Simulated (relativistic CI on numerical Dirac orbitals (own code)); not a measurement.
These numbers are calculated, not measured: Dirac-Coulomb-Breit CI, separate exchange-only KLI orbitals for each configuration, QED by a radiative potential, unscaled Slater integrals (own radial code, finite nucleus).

CI space (outside the closed core [Ar] 3d10): 4s2 4p6 4d10 4f12, 4s2 4p6 4d9 4f13, 4s2 4p6 4d10 4f11 5s, 4s2 4p6 4d8 4f14, 4s2 4p6 4d10 4f10 5s2, 4s2 4p5 4d10 4f13, 4s2 4p6 4d10 4f11 5p, 4s2 4p6 4d10 4f10 5s 5p, 4s2 4p6 4d9 4f12 5s, 4s2 4p6 4d9 4f11 5s2, 4s2 4p6 4d10 4f11 5d, 4s2 4p6 4d8 4f13 5s, 4s2 4p4 4d10 4f14, 4s2 4p6 4d10 4f10 5s 5d, 4s2 4p6 4d10 4f10 5p2, 4s 4p6 4d10 4f13, 4s2 4p6 4d9 4f12 5p, 4s2 4p5 4d9 4f14, 4s2 4p6 4d10 4f11 5f, 4s2 4p6 4d10 4f11 6s, 4s2 4p6 4d10 4f11 5g, 4s2 4p5 4d10 4f11 5s2, 4s2 4p6 4d8 4f13 5d, 4s2 4p5 4d10 4f12 5s, 4s2 4p6 4d10 4f11 6d, 4p6 4d10 4f14, 4s 4p6 4d9 4f14, 4s2 4p6 4d10 4f11 7s, 4s2 4p4 4d10 4f13 5s, 4s2 4p4 4d10 4f13 5p, 4s 4p5 4d10 4f14, 4p6 4d10 4f13 5s. Levels of other configurations are missing.

At this charge energies of transitions that change n are usually good to better than 1 %, and those within a shell (Δn = 0) to a few per cent.

Outline of the computed level scheme of Ts LX. Lowest level of each configuration: 4s2 4p6 4d10 4f12 3H_6 at 0.000 eV; 4s2 4p6 4d10 4f11 5s 5I°_8 at 491.774 eV.

Some strong electric-dipole decays among the lowest 45 levels: 4s2 4p6 4d10 4f11 5s 3I°_6 → 4s2 4p6 4d10 4f12 3H_6 (5.2e+09 s⁻¹); 4s2 4p6 4d10 4f11 5s 3I°_6 → 4s2 4p6 4d10 4f12 3H_5 (3.1e+08 s⁻¹); 4s2 4p6 4d10 4f11 5s 3D°_1 → 4s2 4p6 4d10 4f12 1D_2 (1.9e+08 s⁻¹); 4s2 4p6 4d10 4f11 5s 3G°_4 → 4s2 4p6 4d10 4f12 3F_4 (1.5e+08 s⁻¹); 4s2 4p6 4d10 4f11 5s 3P°_2 → 4s2 4p6 4d10 4f12 1D_2 (9.3e+07 s⁻¹); 4s2 4p6 4d10 4f11 5s 1F°_3 → 4s2 4p6 4d10 4f12 1D_2 (8.7e+07 s⁻¹); 4s2 4p6 4d10 4f11 5s 3D°_3 → 4s2 4p6 4d10 4f12 3F_4 (7.2e+07 s⁻¹); 4s2 4p6 4d10 4f11 5s 3D°_1 → 4s2 4p6 4d10 4f12 3P_0 (6.0e+07 s⁻¹).

LS names give the leading component of a level, which can be under half, so a name can repeat, a term be missing and a line seem to break the LS rules.

Run time: the run behind this took 12 s of wall time on one thread (processor not recorded).
